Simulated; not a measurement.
Es, configuration [Rn] 5f11 7s2 (the NIST ground configuration).

All-electron calculation, scalar-relativistic Kohn-Sham, r2SCAN, spin-polarised, spherical densities, finite nucleus; open shells are filled with parallel spins first (spin-orbit coupling, left out, can overturn this in heavy ions); meta-GGA in the generalised Kohn-Sham scheme; Fermi nuclear charge, rms radius 5.85 fm (estimated from 0.836 A^(1/3) + 0.57 fm). Program: a radial shooting solver on a logarithmic mesh with Libxc functionals.

Energy parts (hartree):
total: -33798.5992
kinetic: 41075.8077
electron-nucleus: -86786.8668
Hartree: 12452.7438
exchange-correlation: -540.2839

Orbitals (lengths in bohr, moments of r in powers of bohr; r(90%) holds 90 % of the orbital's charge):
| orbital | occ. | eigenvalue (hartree) | <1/r> | r(90%) |
|---|---|---|---|---|
| 1s down | 1 | -5113.159 | 140.8 | 0.0228 |
| 1s up | 1 | -5113.159 | 140.8 | 0.0228 |
| 2s down | 1 | -985.4231 | 33.28 | 0.0802 |
| 2s up | 1 | -985.4231 | 33.28 | 0.0802 |
| 2p up | 3 | -795.6852 | 26.56 | 0.0799 |
| 2p down | 3 | -795.6850 | 26.56 | 0.0799 |
| 3s up | 1 | -255.1199 | 12.18 | 0.194 |
| 3s down | 1 | -255.0983 | 12.18 | 0.194 |
| 3p up | 3 | -203.1817 | 10.32 | 0.207 |
| 3p down | 3 | -203.1586 | 10.32 | 0.207 |
| 3d up | 5 | -162.9836 | 9.471 | 0.195 |
| 3d down | 5 | -162.9659 | 9.472 | 0.195 |
| 4s up | 1 | -67.99767 | 5.332 | 0.406 |
| 4s down | 1 | -67.98792 | 5.330 | 0.406 |
| 4p up | 3 | -51.03489 | 4.600 | 0.445 |
| 4p down | 3 | -51.02917 | 4.599 | 0.445 |
| 4d up | 5 | -35.64415 | 4.147 | 0.471 |
| 4d down | 5 | -35.63663 | 4.147 | 0.471 |
| 4f up | 7 | -20.00860 | 3.804 | 0.476 |
| 4f down | 7 | -19.99119 | 3.804 | 0.476 |
| 5s up | 1 | -15.59492 | 2.444 | 0.817 |
| 5s down | 1 | -15.53719 | 2.450 | 0.816 |
| 5p up | 3 | -10.21810 | 2.085 | 0.932 |
| 5p down | 3 | -10.13815 | 2.090 | 0.930 |
| 5d up | 5 | -4.97467 | 1.753 | 1.10 |
| 5d down | 5 | -4.88017 | 1.757 | 1.10 |
| 6s up | 1 | -2.21382 | 1.039 | 1.82 |
| 6s down | 1 | -2.14261 | 1.030 | 1.84 |
| 6p up | 3 | -0.95656 | 0.7978 | 2.36 |
| 6p down | 3 | -0.91219 | 0.7864 | 2.39 |
| 5f up | 7 | -0.20913 | 1.183 | 1.84 |
| 7s up | 1 | -0.15267 | 0.3174 | 5.80 |
| 7s down | 1 | -0.14782 | 0.3107 | 5.93 |
| 5f down | 4 | -0.12470 | 1.162 | 1.93 |

The highest occupied level is 5f down at -3.393 eV. The electron density at the nucleus is 1.255e+07 e/bohr^3 (large components only).

Timing: the run behind this needed 0.51 s (wall time) on one thread (processor not recorded).
